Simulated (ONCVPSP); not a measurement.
# PBE ONCV dataset for terbium (Tb), scalar-relativistic all-electron reference.

ONCVPSP 4.0.1 was run on this input:

```
# ATOM AND REFERENCE CONFIGURATION
# atsym  z   nc   nv     iexc    psfile
  Tb 65.00    9    5        4      upf
#
#   n    l    f
    1    0    2.00
    2    0    2.00
    2    1    6.00
    3    0    2.00
    3    1    6.00
    3    2   10.00
    4    0    2.00
    4    1    6.00
    4    2   10.00
    4    3    8.50
    5    0    2.00
    5    1    6.00
    5    2    0.50
    6    0    2.00
#
# PSEUDOPOTENTIAL AND OPTIMIZATION
# lmax
    3
#
#   l,   rc,      ep,       ncon, nbas, qcut
    0    1.70    0.00    5    8    6.30
    1    2.45    0.00    5    7    5.70
    2    2.45    0.00    4    8    3.30
    3    1.45    0.00    4    9   10.40
#
# LOCAL POTENTIAL
# lloc, lpopt,  rc(5),   dvloc0
    4    5    1.30    3.00
#
# VANDERBILT-KLEINMAN-BYLANDER PROJECTORs
# l, nproj, debl
    0    2    1.80
    1    2    3.10
    2    2    1.10
    3    1    2.70
#
# MODEL CORE CHARGE
# icmod, fcfact, rcfact
    3    2.75    1.20
#
# LOG DERIVATIVE ANALYSIS
# epsh1, epsh2, depsh
   -3.00    5.00    0.02
#
# OUTPUT GRID
# rlmax, drl
    6.00    0.01
#
# TEST CONFIGURATIONS
# ncnf
    4
# nvcnf
#   n    l    f
    5
    4    3    9.00
    5    0    2.00
    5    1    6.00
    5    2    0.00
    6    0    2.00
#
    5
    4    3    9.00
    5    0    2.00
    5    1    6.00
    5    2    0.00
    6    0    1.00
#
    5
    4    3    9.00
    5    0    2.00
    5    1    6.00
    5    2    0.00
    6    0    0.00
#
    5
    4    3    7.00
    5    0    2.00
    5    1    6.00
    5    2    0.00
    6    0    0.00
#
```

Command:

```bash
oncvpsp.x < Tb.dat > Tb.out
```

Output (shortened: citation, most of the input echo, consistency checks and plot data are left out):

```
ONCVPSP  (Optimized Norm-Conservinng Vanderbilt PSeudopotential)
scalar-relativistic version 4.0.1

test_data: must have ncon+3 <= nbas <= ncon+5, l=   1
 for nproj=2
ERROR: test_data found   1 ERROR; stopping
```

The run stopped because the input breaks a rule of the program on the basis size: nbas must lie between ncon + 3 and ncon + 5.

The run took about 0.02 s on one core of a shared server CPU.
